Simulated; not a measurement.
Series: colour centres in nanodiamond models. All species are isolated molecules in the gas phase. Each species was relaxed from one start; no search for lower structures was made at this level. In the def2 sets, heavy atoms carry core potentials.

The highest occupied spin orbital from two functionals at the same geometries (PBE-D3(BJ)/def2-SVP), both: PBE-D3(BJ)/def2-SVP and CAM-B3LYP-D3(BJ)/def2-SVP.

| species | PBE-D3(BJ)/def2-SVP (eV) |
|---|---|
| neutral vacancy in C34H36, multiplicity 3 | -2.99 |
| OV0 centre in C33OH36, multiplicity 3 | -2.15 |
| neutral split-vacancy SnV centre in an H-ended diamond cluster, C24H30Sn, multiplicity 3 | -3.38 |

**Question.** What does CAM-B3LYP-D3(BJ)/def2-SVP give for each?

**Answer.** 
- neutral vacancy in C34H36, multiplicity 3: -5.46
- OV0 centre in C33OH36, multiplicity 3: -3.91
- neutral split-vacancy SnV centre in an H-ended diamond cluster, C24H30Sn, multiplicity 3: -5.75
Over these rows, drawn at random from the members with no instability flagged (it was tested for open shells, ions and some series alone), PBE minus CAM-B3LYP-D3(BJ): mean +2.20 eV, from +1.77 eV to +2.46 eV.
